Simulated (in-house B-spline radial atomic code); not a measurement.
A calculation on Lr2+ (an excited or competing configuration): its settings, and results tabulated from the run. Computed with an all-electron radial atomic-structure program (B-spline basis): Dirac-Hartree-Fock, average of configuration, Fermi nucleus of rms radius 5.94651 fm.

Command:
```bash
python run_scf.py task.json out
```
Settings (nuclear radius in fm, mass in u):
```
Z                103
configuration    [Xe] 4f14 5d10 5f14 6s2 6p5 7s1 8d1
hamiltonian      dirac
method           hf
spin_polarised   False
nucleus          fermi
rms_radius       5.94651
atomic_mass      266.11987
speed_of_light   137.035999084
```

Output (hartree, bohr):
```
 radial grid: 80 intervals, B-splines of order 8, outer radius 60 bohr

 iter        energy (Eh)    residual
    1      -37700.323312    2.81e+00
    2      -37703.995872    2.48e-01
    3      -37704.477292    8.23e-02
    4      -37704.498251    3.38e-02
    5      -37704.501003    6.83e-03
    6      -37704.501264    8.05e-04
    7      -37704.501268    7.32e-05
    8      -37704.501268    4.33e-05
    9      -37704.501268    5.03e-06
   10      -37704.501268    2.15e-07

 total energy                    -37704.50127
 kinetic                           49579.2721
 electron-nucleus                -100439.3705
 electron-electron                 13155.5971

 first-order corrections (not in the total)
   Gaunt                            63.9700
   retardation                      -6.6288
   frequency dependence             -1.7345
   self-energy                      56.5685
   Uehling                         -17.0898
   Wichmann-Kroll                    1.0190
   recoil                            0.0412

 orbital      occ     eigenvalue          <r>       <r^2>       <1/r>     <1/r^2>     <1/r^3>       r_max    small
 1s1/2      2.000     -5667.2899    0.0114312 0.000187018     152.529       70366           -    0.006498  1.67e-01
 2s1/2      2.000     -1115.7881    0.0470278  0.00269804     39.6946     12533.6           -     0.04043  4.03e-02
 2p1/2      2.000     -1079.8224    0.0373888  0.00180531     39.7626     4225.25           -     0.02777  4.06e-02
 2p3/2      4.000      -828.5946    0.0492024  0.00295578      25.999     933.117     53587.9     0.03821  3.25e-02
 3s1/2      2.000      -295.7135     0.123264   0.0175718     14.2065     3023.98           -       0.115  1.40e-02
 3p1/2      2.000      -279.1359     0.114998    0.015591     14.1319     1071.36           -      0.1057  1.40e-02
 3p3/2      4.000      -219.0707     0.136016   0.0215625     10.4846     241.352     14022.6       0.126  1.17e-02
 3d3/2      4.000      -193.6271     0.116664    0.015988     10.3662     136.293     2511.44     0.09614  1.15e-02
 3d5/2      6.000      -182.4416      0.12264   0.0175409     9.72766     116.469     1796.48      0.1014  1.10e-02
 4s1/2      2.000       -82.6874     0.265495   0.0797426     6.07265      853.05           -       0.255  5.29e-03
 4p1/2      2.000       -74.8794     0.262194   0.0784266     5.96758     300.872           -      0.2501  5.20e-03
 4p3/2      4.000       -58.1805     0.300765    0.102839     4.75333     70.0433     3959.41      0.2876  4.34e-03
 4d3/2      4.000       -45.9814     0.293928   0.0995327     4.57473     38.3664     683.433      0.2743  4.10e-03
 4d5/2      6.000       -43.0559     0.304952    0.106905     4.34906     32.9068     474.101      0.2846  3.90e-03
 5s1/2      2.000       -20.7975     0.540095    0.326242     2.73527      233.36           -      0.5174  1.83e-03
 5p1/2      2.000       -17.4457     0.555597    0.346919     2.62092     79.1355           -      0.5269  1.72e-03
 5p3/2      4.000       -13.0631     0.635633    0.453804     2.16325     18.6209     1001.98      0.5999  1.39e-03
 4f5/2      6.000       -26.9960     0.286569   0.0951382     4.10823     20.2867     123.925      0.2365  3.53e-03
 4f7/2      8.000       -26.1785     0.291787   0.0984773     4.02388     19.3659     114.138       0.241  3.45e-03
 5d3/2      4.000        -8.1140     0.690937    0.542406     1.94403     9.21514     149.648      0.6317  1.16e-03
 5d5/2      6.000        -7.4535     0.718542    0.586427     1.85178     7.85443     101.287       0.655  1.09e-03
 5f5/2      6.000        -1.8334     0.945106     1.06508     1.38866     3.28969     15.9011      0.7539  6.49e-04
 5f7/2      8.000        -1.7281     0.973742     1.13355     1.34696      3.0724     14.1498      0.7704  6.16e-04
 6s1/2      2.000        -4.0330      1.17983     1.55695     1.15195     49.0824           -       1.081  4.60e-04
 6p1/2      1.667        -2.9303      1.28786     1.86397     1.04495      14.969           -       1.159  3.89e-04
 6p3/2      3.333        -2.1551      1.53498     2.64667    0.843004     3.20662     158.093       1.365  2.70e-04
 7s1/2      1.000        -0.9854       2.8672     9.10806    0.439947      7.0769           -       2.618  7.75e-05
 8d3/2      0.400        -0.2064      10.0661     113.644    0.133769   0.0750848     0.86793       10.39  1.21e-05
 8d5/2      0.600        -0.2029      10.2589      117.98    0.130791   0.0663471    0.587997       10.61  1.15e-05
```

Time taken, with all properties: 1.8 s on 1 thread of Arm Neoverse V2 (shared host).

For the Dirac Hamiltonian the kinetic term is c α·p + (β - 1)c².
